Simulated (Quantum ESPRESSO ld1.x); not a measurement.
Results of a calculation; reference values are marked as such.
Rn II, 85 electrons, occupied as [Xe] 4f14 5d9.5 6s2 6p5 7p0.5 (fractional occupations, a model configuration). Code: ld1.x of Quantum ESPRESSO 7.5. Model: Dirac Kohn-Sham, Engel-Vosko exchange with Perdew-Wang LDA correlation, spin-unpolarised, spherical densities, point nucleus; open shells fill j = l - 1/2 first.

Unscreened Slater integrals over Kohn-Sham orbitals (eV). Large and small components are both included. Empty in this configuration: 7p3/2.

\begin{tabular}{lr}
integral & value \\ \hline
F0(7p1/2,7p1/2) & 4.1866 \\
F0(7p1/2,6p3/2) & 5.2197 \\
G2(7p1/2,6p3/2) & 0.35812 \\
F0(7p1/2,6p1/2) & 5.2825 \\
G0(7p1/2,6p1/2) & 0.23348 \\
F0(7p1/2,6s1/2) & 5.3499 \\
G1(7p1/2,6s1/2) & 0.38078 \\
F0(7p1/2,7p3/2) & 3.9745 \\
G2(7p1/2,7p3/2) & 2.0990 \\
F0(6p3/2,6p3/2) & 10.379 \\
F2(6p3/2,6p3/2) & 5.6427 \\
F0(6p3/2,6p1/2) & 10.966 \\
G2(6p3/2,6p1/2) & 5.7375 \\
F0(6p3/2,6s1/2) & 11.574 \\
G1(6p3/2,6s1/2) & 6.8465 \\
F0(6p3/2,7p3/2) & 4.8020 \\
F2(6p3/2,7p3/2) & 1.1732 \\
G0(6p3/2,7p3/2) & 0.23391 \\
G2(6p3/2,7p3/2) & 0.32191 \\
F0(6p1/2,6p1/2) & 11.704 \\
F0(6p1/2,6s1/2) & 12.496 \\
G1(6p1/2,6s1/2) & 8.4421 \\
F0(6p1/2,7p3/2) & 4.8586 \\
G2(6p1/2,7p3/2) & 0.33663 \\
F0(6s1/2,6s1/2) & 13.523 \\
F0(6s1/2,7p3/2) & 4.9192 \\
G1(6s1/2,7p3/2) & 0.43593 \\
F0(7p3/2,7p3/2) & 3.8017 \\
F2(7p3/2,7p3/2) & 2.0718 \\
\end{tabular}

Timing: the run behind this took 0.97 s of wall time on one thread of Intel Xeon at 2.6 GHz. The host was shared, so the time is rough.
